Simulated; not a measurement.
Reactions of `[CH3][SnH]([F])[Br]`.

Computed with an electronic-structure code on PBE0-D4/def2-TZVP structures; ΔE is electronic, products minus reactants. CCSD(T)/CBS is the MP2 limit (def2-TZVPP, def2-QZVPP) plus CCSD(T) − MP2 in def2-TZVPP, frozen cores. Elements past krypton have def2 core potentials. For Br, I, Sn outer-core shells are correlated without core-valence functions, which leaves a few kJ/mol of doubt a bond. Scalar relativity is left out up to krypton. Each species was taken in one conformer, which may not be the lowest. Close contacts that the SMILES don't draw, and that count in the energies: N···Si 2.35 Å in `Br[SiH]1C=NC1`.

```json
{"reaction": "`[CH3][SnH]([F])[Br]` + `C1=NC[SiH2]1` → `[CH3][SnH2][F]` + `Br[SiH]1C=NC1`", "MP2/CBS(def2) (kcal/mol)": "3.1", "HF/CBS(def2) (kcal/mol)": "5.0"}
{"reaction": "`[CH3][SnH]([F])[Br]` + `CC(F)CCl` → `[CH3][SnH]([F])[CH2]Cl` + `CC(F)Br`", "MP2/CBS(def2) (kcal/mol)": "37.4", "HF/CBS(def2) (kcal/mol)": "43.3"}
{"reaction": "`[CH3][SnH]([F])[Br]` + `C=C(N)O` → `[CH3][SnH]([NH2])[F]` + `C=C(O)Br`", "MP2/CBS(def2) (kcal/mol)": "32.7", "HF/CBS(def2) (kcal/mol)": "40.6"}
{"reaction": "`[CH3][SnH]([F])[Br]` + dimethylamine → `CN(C)C` + `[F][SnH2][Br]`", "MP2/CBS(def2) (kcal/mol)": "16.0", "HF/CBS(def2) (kcal/mol)": "13.0"}
{"reaction": "`[CH3][SnH]([F])[Br]` + `CCOBCl` → `[F][SnH]([Cl])[Br]` + `CBOCC`", "MP2/CBS(def2) (kcal/mol)": "1.0", "HF/CBS(def2) (kcal/mol)": "-2.8"}
{"reaction": "`[CH3][SnH]([F])[Br]` + `Cl[SiH2]I` → `C[SiH](Cl)I` + `[F][SnH2][Br]`", "MP2/CBS(def2) (kcal/mol)": "-2.0", "HF/CBS(def2) (kcal/mol)": "-3.2"}
{"reaction": "`[CH3][SnH]([F])[Br]` + `COB(N)S` → `[CH3][SnH]([F])[SH]` + `COB(N)Br`", "MP2/CBS(def2) (kcal/mol)": "3.0", "HF/CBS(def2) (kcal/mol)": "5.2"}
```

Give the CCSD(T)/CBS values in the same order. (Best estimate.)

The calculation gave: 3.4, 37.3, 32.9, 15.0, 0.2, -2.2, 3.4 kcal/mol.

Largest T1 diagnostic: 0.013, for `[CH3][SnH2][F]`.

Wall-clock times of runs on species here (5 to 14 atoms): PBE0-D4/def2-TZVPP single point (21 runs), 1.4 to 6 s each on 2 to 4 threads; MP2/def2-QZVPP single point (20 runs), 3.5 to 46 s each on 2 to 4 threads, plus one NVIDIA H100 GPU for 2 of the runs; PBE0-D4/def2-TZVP relaxation (21 runs), 9.5 to 69 s each on 2 to 4 threads, plus one NVIDIA H100 GPU for 2 of the runs; PBE0-D4/def2-TZVP vibrational analysis (17 runs), 22 s to 5 min each on 2 to 4 threads. They ran on various AMD EPYC, Arm Neoverse and Intel Xeon processors (where recorded). Some hosts and some GPUs were shared, and the program was a development build.
